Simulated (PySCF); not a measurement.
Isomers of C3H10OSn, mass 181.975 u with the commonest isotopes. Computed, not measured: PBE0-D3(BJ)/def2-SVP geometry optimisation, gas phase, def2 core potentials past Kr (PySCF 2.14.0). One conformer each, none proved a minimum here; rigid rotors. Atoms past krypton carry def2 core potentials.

Question: Order these by radius of gyration √(Σ m r²/M), largest first.
A. Sn(OH)Me3 (`[CH3][Sn]([CH3])([CH3])[OH]`)
B. SnH3(OiPr), `CC(C)[O][SnH3]`
C. SnH2Me(OEt), `CC[O][SnH2][CH3]`

Answer: B (1.644 Å), C (1.618 Å), A (1.293 Å).

Question: Order these by dipole moment, smallest first.
A. SnH3(OiPr) (`CC(C)[O][SnH3]`)
B. Sn(OH)Me3 (`[CH3][Sn]([CH3])([CH3])[OH]`)
C. SnH2Me(OEt) (`[H][Sn]([H])([CH3])[O]CC`)

Answer: A (1.43 D), C (1.56 D), B (2.12 D).

Question: Order these by rotational constant C, smallest first.
A. SnH3(OiPr) (`CC(C)[O][SnH3]`)
B. Sn(OH)Me3, `[CH3][Sn]([CH3])([CH3])[OH]`
C. SnH2Me(OEt) (`CC[O][SnH2][CH3]`)

Answer: A (1053 MHz), C (1080 MHz), B (2379 MHz).

```json
{"SMILES": "[H][Sn]([H])([H])[O]C(C)C", "point group": "C1", "Ia (u·Å²)": "70.49", "Ib (u·Å²)": "433.94", "Ic (u·Å²)": "479.74", "κ": "-0.96", "μa (D)": "0.79", "μb (D)": "0.95", "μc (D)": "0.72"}
{"SMILES": "[H][Sn]([H])([CH3])[O]CC", "point group": "near Cs", "Ia (u·Å²)": "69.83", "Ib (u·Å²)": "415.69", "Ic (u·Å²)": "467.75", "κ": "-0.96", "μa (D)": "1.47", "μb (D)": "0.51", "μc (D)": "0.07"}
{"SMILES": "[CH3][Sn]([CH3])([CH3])[OH]", "point group": "near Cs", "Ia (u·Å²)": "196.84", "Ib (u·Å²)": "198.75", "Ic (u·Å²)": "212.44", "κ": "0.74", "μa (D)": "1.64", "μb (D)": "0.01", "μc (D)": "1.33"}
```

Time and hardware: 3 timed runs behind this (PBE0-D3(BJ)/def2-SVP geometry optimisation; inputs of 15 atoms) took 2 to 4.1 min of wall time each, on one thread of AMD EPYC or Intel Xeon at 2.5 GHz. The hosts were shared with other jobs, which can slow a run.
